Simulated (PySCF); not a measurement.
Cartesian coordinates (Å):
SMILES: N[CH2]
```xyz
6

C      0.6588     0.0700     0.1331
N     -0.6752    -0.0739    -0.2140
H      1.1001     1.0458    -0.0179
H      1.2866    -0.8049     0.0327
H     -1.2685     0.7096     0.0104
H     -1.1016    -0.9466     0.0557
```
Charge 0, spin multiplicity 2.

Give the dipole moment, highest occupied spin orbital and total energy at the level PBE0-D4/def2-TZVP (PySCF).


```
Item                                Result
-----------------------------  -----------
dipole moment                       1.20 D
highest occupied spin orbital     -4.38 eV
total energy                   -95.1259 Ha
```
